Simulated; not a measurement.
Reactions of GeH6SeSi (`[SiH3][Se][GeH3]`).

Gas-phase electronic energies from the program, PBE0-D4/def2-TZVP geometries. CBS: MP2 limit from def2 TZ/QZ plus the TZ coupled-cluster correction, frozen cores. This one scheme is used for every species. For Ge, Se outer-core shells are correlated without core-valence functions, which leaves a few kJ/mol of doubt a bond. Scalar relativity is left out up to krypton. One conformer a species, not always the lowest.

**Question.** Order these by ΔE at CCSD(T)/CBS, lowest first. (Best estimate.)
A. `[SiH3][Se][GeH3]` + `CCC#N` → `C[CH]([GeH3])C#N` + `[SiH3][SeH]`
B. `[SiH3][Se][GeH3]` + `CO[SiH](Cl)Cl` → `CO[Si]([SiH3])(Cl)Cl` + `[GeH3][SeH]`
C. `[SiH3][Se][GeH3]` + `BC[SiH3]` → `B[CH]([SiH3])[GeH3]` + `[SiH3][SeH]`
D. `[SiH3][Se][GeH3]` + `BC=C` → `B/C=C/[Se][SiH3]` + GeH₄
E. `[SiH3][Se][GeH3]` + `O[Si]1(Cl)CO1` → `[SiH3]O[Si]1(Cl)CO1` + `[GeH3][SeH]`
F. `[SiH3][Se][GeH3]` + `NC[SiH2]S` → `NC[SiH2]S[SiH3]` + `[GeH3][SeH]`
G. `[SiH3][Se][GeH3]` + `N[SiH3]` → `N[SiH2][Se][SiH3]` + GeH₄

**Answer.** E (-34.3 kJ/mol), G (-18.7 kJ/mol), F (+5.6 kJ/mol), C (+57.2 kJ/mol), B (+68.7 kJ/mol), A (+78.3 kJ/mol), D (+89.3 kJ/mol).

Largest T1 diagnostic: 0.012, for `[SiH3]O[Si]1(Cl)CO1`.

Wall times of runs on species here: PBE0-D4/def2-TZVP vibrational analysis (10 runs), 15 s to 2.3 min each. They ran on 2 to 4 threads of various Arm Neoverse and Intel Xeon processors (where recorded). Some shared hosts; development build.
